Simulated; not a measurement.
All-electron atom: Bk4+ in [Rn] 5f6.5 7p0.5 (fractional occupations, a model configuration).

Method: non-relativistic Kohn-Sham, PW91, spin-polarised, spherical densities, point nucleus; open shells are filled with parallel spins first (spin-orbit coupling, left out, can overturn this in heavy ions); relativity is left out, which matters for an element this heavy; computed with a radial shooting solver on a logarithmic mesh with Libxc functionals.

Energy parts (hartree):
part                       energy
total                 -29102.9278
kinetic                29097.3695
electron-nucleus      -68875.4276
Hartree                11150.5743
exchange-correlation    -475.4441

Orbitals (lengths in bohr, moments of r in powers of bohr):
| orbital | occ. | eigenvalue (hartree) | <r^4> | <1/r> |
|---|---|---|---|---|
| 1s up | 1 | -4122.933 | 2.647e-07 | 96.44 |
| 1s down | 1 | -4122.933 | 2.647e-07 | 96.44 |
| 2s up | 1 | -724.3487 | 0.00004106 | 22.92 |
| 2s down | 1 | -724.3450 | 0.00004106 | 22.92 |
| 2p up | 3 | -702.1749 | 0.00002537 | 22.97 |
| 2p down | 3 | -702.1727 | 0.00002537 | 22.97 |
| 3s up | 1 | -187.1071 | 0.001299 | 9.069 |
| 3s down | 1 | -187.0600 | 0.001299 | 9.069 |
| 3p up | 3 | -176.1277 | 0.001120 | 9.037 |
| 3p down | 3 | -176.0843 | 0.001120 | 9.038 |
| 3d up | 5 | -155.5995 | 0.0007066 | 8.995 |
| 3d down | 5 | -155.5675 | 0.0007064 | 8.995 |
| 4s up | 1 | -49.83926 | 0.02415 | 4.151 |
| 4s down | 1 | -49.82099 | 0.02411 | 4.152 |
| 4p up | 3 | -44.67420 | 0.02454 | 4.079 |
| 4p down | 3 | -44.65467 | 0.02450 | 4.079 |
| 4d up | 5 | -35.01527 | 0.02477 | 3.936 |
| 4d down | 5 | -34.99189 | 0.02471 | 3.937 |
| 4f up | 7 | -21.56005 | 0.02337 | 3.720 |
| 4f down | 7 | -21.52337 | 0.02328 | 3.720 |
| 5s up | 1 | -12.37176 | 0.3981 | 1.963 |
| 5s down | 1 | -12.21703 | 0.3950 | 1.970 |
| 5p up | 3 | -10.29760 | 0.4711 | 1.877 |
| 5p down | 3 | -10.13723 | 0.4677 | 1.883 |
| 5d up | 5 | -6.62567 | 0.7181 | 1.685 |
| 5d down | 5 | -6.45585 | 0.7177 | 1.690 |
| 5f up | 6.5 | -2.30055 | 2.596 | 1.273 |
| 5f down | 0 | -2.13590 | 2.853 | 1.262 |
| 6s up | 1 | -3.02955 | 8.391 | 0.8726 |
| 6s down | 1 | -2.93035 | 8.873 | 0.8569 |
| 6p up | 3 | -2.39682 | 12.34 | 0.7915 |
| 6p down | 3 | -2.31576 | 13.16 | 0.7751 |
| 7p up | 0.5 | -0.94147 | 250.3 | 0.3625 |
| 7p down | 0 | -0.90792 | 231.3 | 0.3694 |

The highest occupied level is 7p up at -25.619 eV. The configuration is held as typed, so some empty levels lie below it. Spin moment in Bohr magnetons: 7.

Time and hardware: the run behind this took 0.25 s (wall time) on one thread (processor not recorded).
